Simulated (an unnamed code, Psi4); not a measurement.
Species: sulfur atom, S, net charge 0, triplet state.

Wanted: electron affinity to the doublet, in eV. Terms: each state is the SCF solution reached for its charge and spin; UHF or UKS for open shells; non-relativistic; six Cartesian d functions in 6-31G* and its kin unless marked 5d; no spin-orbit coupling. Sets without +, aug- or the D of def2-TZVPD hold no diffuse functions, which anions need.

| species | coefficient | E at wB97X-D/6-31G* (Psi4), Eh | E at PBE0/def2-TZVPD (unnamed code), Eh |
|---|---|---|---|
| charge -1, doublet | -1 | -398.14382 | -398.05017 |
| charge 0, triplet | +1 | -398.08112 | -397.97420 |

Measured values: pymatgen's periodic table; they hold spin-orbit and core effects.  Value to compare with, the measured value: 2.08 eV. 1 Eh = 27.2114 eV.

Question: Work the quantity out at each level, and compare with the measured value.

Answer: 
- wB97X-D/6-31G*: the sum of coefficient times E is 0.06270 Eh, or 1.706 eV. Result: 1.71 eV. Its error against the measured value is -0.37 eV.
- PBE0/def2-TZVPD: the sum of coefficient times E is 0.07597 Eh, or 2.067 eV. Result: 2.07 eV. Its error against the measured value is -0.01 eV.

The unnamed code is a first-principles code.
